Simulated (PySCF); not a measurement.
The vertical singlet excitations below were computed for one of the candidates. Method: TDDFT B3LYP/def2-SVPD, vertical, gas phase, core orbitals frozen in the response in PySCF. Geometries: GFN2-xTB, one conformer each.

```tsv
state	λ (nm)	f
S1	408.2	0.018
S2	347.5	0.0008
S3	326.0	0.065
S4	245.8	0.0031
S5	219.2	0.0039
S6	212.0	0.0010
S7	207.1	0.022
S8	203.5	0.121
```

**Question.** Which candidate is it?
A. `C=CCO[Si@@H]([SiH3])C#N`
B. `C=NCO[Si@H]([SiH3])C#N`
C. `C/C(C#N)=N/[Si@@H](O)C=O`
D. `N#C[Si@H]([SiH3])OCCO`
E. `[H]/N=C\CO[Si@@H]([SiH3])C#N`

**Answer.** C. Its S1, at 3.04 eV, is the lowest among the candidates; the nearest of the others has S1 at 4.74 eV. S1 is HOMO→LUMO (61%), HOMO→LUMO+1 (38%). Löwdin shares by element: HOMO oxygen 50% or more, carbon 21% or more, silicon 10%, hydrogen 10% or more; LUMO nitrogen 38%, carbon 34% or more (atoms not listed hold the other 28%). At the same level the other candidates give, for their lowest levels:
- `C=CCO[Si@@H]([SiH3])C#N`: 216 nm (f 0.027); 203 nm (f 0.022); 193 nm (f 0.007); 192 nm (f 0.027); 182 nm (f 0.006); T1 4.53 eV; HOMO -7.78, LUMO -1.41 eV
- `N#C[Si@H]([SiH3])OCCO`: 207 nm (f 0.011); 186 nm (f 0.022); 186 nm (f 0.025); 181 nm (f 0.002); 180 nm (f 0.007); T1 5.54 eV; HOMO -7.99, LUMO -0.98 eV
- `C=NCO[Si@H]([SiH3])C#N`: 262 nm (f 0.005); 223 nm (f 0.006); 214 nm (f 0.028); 200 nm (f 0.005); 192 nm (f 0.012); T1 4.08 eV; HOMO -7.71, LUMO -1.73 eV
- `[H]/N=C\CO[Si@@H]([SiH3])C#N`: 235 nm (f 0.005); 234 nm (f 0.003); 207 nm (f 0.000); 203 nm (f 0.019); 195 nm (f 0.003); T1 4.47 eV; HOMO -7.52, LUMO -1.63 eV

Shape of the structure used: `[CH3:1]/[C:2]([C:3]#[N:4])=[N:5]/[Si@@H:6]([OH:7])[CH:8]=[O:9]`: C2–N5–Si6–O7 163°, N5–Si6–C8–O9 63°, H–O7–Si6–N5 -57°.
Triplets come from the Tamm–Dancoff approximation.

Timing: 5 timed runs behind this (TDDFT B3LYP/def2-SVPD; inputs of 15 to 17 atoms) took 37 to 72 s of wall time each (median 67 s), on one thread of Arm Neoverse V1 or Intel Xeon 6975P-C. The hosts were shared with other jobs, which can slow a run.
